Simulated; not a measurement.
The cobalt ion Co2+, configuration [Ar] 3d7.

Method: non-relativistic Kohn-Sham, PBE, spin-unpolarised, spherical densities, point nucleus; computed with a radial shooting solver on a logarithmic mesh with Libxc functionals.

Energy parts (eV):
part                      energy
total                 -37591.443
kinetic                37563.518
electron-nucleus      -89113.189
Hartree                15548.071
exchange-correlation   -1589.843

Orbitals (lengths in bohr, moments of r in powers of bohr; <r^-3> diverges for s and p1/2; r(90%) holds 90 % of the orbital's charge):
orbital  occ.  eigenvalue (eV)       <r^4>  <r^-3>  r(90%)     <r^2>
1s          2        -7535.071  0.00004807       -   0.101  0.004342
2s          2        -901.6067     0.01083       -   0.400   0.07892
2p          6        -785.2634    0.007975   527.9   0.370   0.06278
3s          2        -118.8444      0.8171       -    1.17    0.7090
3p          6         -84.0662       1.108   65.86    1.27    0.7936
3d          7         -27.2451       4.602   6.093    1.76     1.346
4s          0         -20.6385       71.36       -    3.61     6.803
4p          0         -14.5896       146.8   4.857    4.32     9.677

The highest occupied level is 3d at -27.245 eV. The density falls to 0.001 e/bohr^3 at r = 3.01 bohr. For comparison, the ionisation energy in NIST's Atomic Spectra Database is 33.5 eV (semi-empirical). In exact Kohn-Sham theory the highest level is minus the ionisation energy, but local and semilocal functionals leave it too shallow, through self-interaction and a potential that decays too fast; potentials with the right tail come closer. Summed over all electrons, <r^2> = 16.14 bohr^2, which gives a Langevin (diamagnetic) susceptibility term of -12.8 x 10^-6 cm^3/mol.

Beside tabulated values, note that spin-unpolarised runs miss the spin-polarisation part of the exchange energy of open shells.

Run time: the calculation behind this took 0.1 s of wall time on one thread (processor not recorded).
